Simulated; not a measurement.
C7H12 can be A, `C=C1CCCCC1`, or B, `C[C@@]12CCC[C@@H]1C2`.

Gas-phase electronic energies from the program, PBE0-D4/def2-TZVP geometries. CBS: MP2 limit from def2 TZ/QZ plus the TZ coupled-cluster correction, frozen cores. Functionals use def2-TZVPP. B3LYP here is the variant with VWN-RPA as its local correlation; programs differ in this.

Problem. Which isomer does CCSD(T)/CBS put lower? Give the gap. (Estimate.)

Solution. The program gave: A, by 35.7 kJ/mol.

Problem. Give E(B) − E(A) in kJ/mol with CCSD/def2-TZVPP, BLYP-D4, HF/def2-TZVPP, B3LYP-D4, B3LYP, r2SCAN-D4, PBE-D4. (Best estimate.)

Solution. The program gave: CCSD/def2-TZVPP 34.6, BLYP-D4 52.6, HF/def2-TZVPP 49.7, B3LYP-D4 45.6, B3LYP 44.8, r2SCAN-D4 29.6, PBE-D4 27.4. None reverses the order clearly.

Largest T1 diagnostic: 0.010.

From BLYP to BHLYP (50 % exact exchange), in def2-TZVPP and without D4, E(B) − E(A) moves by −9.8 kJ/mol. Leaving LDA and LC-ωPBE aside and taking each functional with its dispersion term where it has one, the values, not all of them listed here, spread over 34.2 kJ/mol, from PBE-QIDH to BLYP-D4. LDA lies −11.6 kJ/mol from PBE without D4.

Wall-clock times of runs on species here (19 atoms): BLYP-D4/def2-TZVPP single point (2 runs), 4.4 to 5.5 s each; PBE0-D4/def2-TZVP relaxation (2 runs), 14 to 22 s each. They ran on one NVIDIA H100 GPU, with 2 threads of AMD EPYC 7R13. The hosts and some GPUs were shared with other jobs. The program was a development build.
